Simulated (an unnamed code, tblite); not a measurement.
Removing and adding an electron: C10H28Si11, a nanocrystal cut from wurtzite SiC (hydrogen-capped). The state is a singlet with charge 0. Geometry: PBE-D4/def2-SVP. The unnamed code, gas phase; energy differences of separate SCF runs; the oxidised species was run as a doublet alone; the reduced species was run as a doublet alone.

Cartesian coordinates in Å:
```
Si -2.305 2.718 1.286
C -1.300 2.421 -0.303
Si 2.092 2.224 1.087
C 3.039 1.995 -0.548
Si -0.176 1.111 2.887
C -2.020 1.241 2.453
C 0.822 0.821 1.292
Si -0.358 0.780 -0.214
Si 2.502 0.399 -1.417
C 0.649 0.486 -1.814
Si -2.616 -0.359 1.621
C -1.612 -0.645 0.028
Si -2.805 -0.724 -1.453
Si 0.042 -1.081 -2.693
C -1.810 -0.923 -3.064
Si 1.774 -0.833 1.370
C 2.748 -1.089 -0.261
C 0.526 -2.241 1.585
Si -0.658 -2.297 0.108
Si 2.208 -2.677 -1.150
C 0.349 -2.533 -1.506
H -1.862 3.990 1.963
H -3.774 2.836 0.970
H -0.577 3.250 -0.457
H -1.976 2.408 -1.184
H 1.389 3.559 1.110
H 3.044 2.193 2.257
H 2.853 2.857 -1.223
H 4.133 1.966 -0.355
H 0.282 2.385 3.556
H 0.047 -0.010 3.874
H -2.600 1.396 3.390
H 3.298 0.205 -2.684
H 0.476 1.355 -2.488
H -4.085 -0.246 1.290
H -2.466 -1.524 2.570
H -3.646 0.528 -1.502
H -3.740 -1.892 -1.264
H 0.812 -1.292 -3.975
H -1.974 -0.047 -3.727
H -2.158 -1.819 -3.620
H 2.745 -0.785 2.525
H 3.831 -1.170 -0.020
H -0.047 -2.101 2.526
H 1.064 -3.209 1.673
H -1.646 -3.428 0.246
H 2.976 -2.841 -2.439
H 2.501 -3.893 -0.304
H 0.011 -3.469 -2.003
```

The xTB rows come from tblite. Single mean-field runs in def2-TZVP are fitted with def2-universal-jkfit.

```tsv
level	−HOMO (eV)	vertical IE (eV)	−LUMO (eV)	vertical EA (eV)	HOMO–LUMO gap (eV)	IE − EA (eV)	remarks
GFN2-xTB	9.67	11.37	5.14	3.49	4.53	7.88	–
PBE-D4/def2-TZVP	6.30	–	1.02	-0.37	5.28	–	HOMO above zero (-1 doublet)
PBE0-D4/def2-TZVP	7.41	8.63	0.22	-0.70	7.19	9.33	HOMO above zero (-1 doublet)
```

Estimate the rows for GFN1-xTB, HF/def2-TZVP.


```
       level  −HOMO (eV)  vertical IE (eV)  −LUMO (eV)  vertical EA (eV)  HOMO–LUMO gap (eV)  IE − EA (eV)                       remarks
    GFN1-xTB       10.41             12.01        5.41              3.82                5.00          8.19                             –
HF/def2-TZVP       10.10              8.82       -2.94             -2.45               13.04         11.27  HOMO above zero (-1 doublet)
```

Run but left out: PBE-D4/def2-TZVP (charge +1 doublet: an occupied level 0.03 eV above an empty one).   A HOMO above zero means that the electron is unbound at that level or that self-interaction error raises the level; the energy of removing that electron tells which. Raw xTB energy differences between charge states are shifted by several eV; the methods need an empirical correction for them. Sets without diffuse functions give affinities that are too small. A negative affinity means that the extra electron isn't bound; its size then hangs on the basis.

Run times (inputs of 49 atoms): wall time on AMD EPYC 7R13, plus one NVIDIA H100 GPU for 8 of the runs. For example: PBE-D4/def2-TZVP single point in the unnamed code (2 runs), 9.5 to 16 s each on one NVIDIA H100 GPU, with 2 threads; PBE0-D4/def2-TZVP single point in the unnamed code (3 runs), 7 to 28 s each on one NVIDIA H100 GPU, with 2 threads. The times give a sense of scale, and aren't a controlled comparison. The hosts and some GPUs were shared with other jobs. The unnamed code was a development build.
